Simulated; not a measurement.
The numbers below are computed, except where a source is named.
Neutral californium, configuration [Rn] 5f10 7s2. Level of theory: Dirac Kohn-Sham, LDA (Slater exchange, Perdew-Wang correlation), spin-unpolarised, spherical densities, finite nucleus; open shells are shared between the two j in proportion to 2j + 1; Fermi nuclear charge, rms radius 5.84 fm (estimated from 0.836 A^(1/3) + 0.57 fm) (a radial shooting solver on a logarithmic mesh with Libxc functionals).

Normalised radial functions P(r) = r R(r) (large component), r in bohr:

r,6s1/2,6p1/2
0.0006014,0.0609,0.0102
0.0009719,0.0816,0.0153
0.001583,0.1062,0.0236
0.002559,0.1300,0.0368
0.004135,0.1438,0.0583
0.006683,0.1289,0.0921
0.01089,0.0577,0.1399
0.01759,-0.0763,0.1836
0.02843,-0.2030,0.1678
0.04595,-0.1335,0.0095
0.07426,0.1913,-0.2284
0.121,0.2148,-0.1335
0.1955,-0.3448,0.3237
0.3159,-0.0420,0.0329
0.5106,0.5761,-0.5229
0.8318,-0.5434,0.3734
1.344,-1.0078,0.9777
2.172,-0.3491,0.4765
3.511,-0.0313,0.0747
5.719,-0.0004,0.0026
9.242,0.0000,0.0000

6s1/2: eigenvalue -56.042 eV, 5 radial nodes at r = 0.0137, 0.0572, 0.147, 0.323, 0.690 bohr, <r> = 1.31 bohr, 90 % of the charge inside 1.86 bohr. 6p1/2: eigenvalue -34.434 eV, 4 radial nodes at r = 0.0468, 0.139, 0.322, 0.717 bohr, <r> = 1.46 bohr, 90 % of the charge inside 2.11 bohr.

Time and hardware: the run behind this took 0.27 s (wall time) on one thread (processor not recorded).
